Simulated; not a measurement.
The numbers below are computed, except where a source is named.
Species: the polonium ion Po76+. Configuration: [He] 2s2 2p4 (the NIST ground configuration).

Code: a radial shooting solver on a logarithmic mesh with Libxc functionals. Model: non-relativistic Kohn-Sham, PBE, spin-polarised, spherical densities, point nucleus; open shells are filled with parallel spins first (spin-orbit coupling, left out, can overturn this in heavy ions); relativity is left out, which matters for an element this heavy.

Energy parts (eV):
| part | energy |
|---|---|
| total | -323246.71 |
| kinetic | 323238.38 |
| electron-nucleus | -659032.66 |
| Hartree | 15683.85 |
| exchange-correlation | -3136.28 |

Orbitals (lengths in bohr, moments of r in powers of bohr):
orbital  occ.  eigenvalue (eV)      <r>
1s up       1        -91060.22  0.01799
1s down     1        -91025.12  0.01798
2s up       1        -21303.18  0.07380
2s down     1        -21248.45  0.07388
2p up       3        -20975.90  0.06210
2p down     1        -20907.07  0.06219

The highest occupied level is 2p down at -20907 eV. Spin moment in Bohr magnetons: 2. Summed over all electrons, <r^2> = 0.03218 bohr^2, which gives a Langevin (diamagnetic) susceptibility term of -0.0255 x 10^-6 cm^3/mol. For comparison, the ionisation energy in NIST's Atomic Spectra Database is 21470 eV (theoretical). In exact Kohn-Sham theory the highest level is minus the ionisation energy; the functional's error, spin-orbit coupling or QED terms that a run lacks, the filling of open shells and the uncertainty of a tabulated value can all part the two.

Run time: the calculation behind this needed 0.05 s of wall time on one thread (processor not recorded).
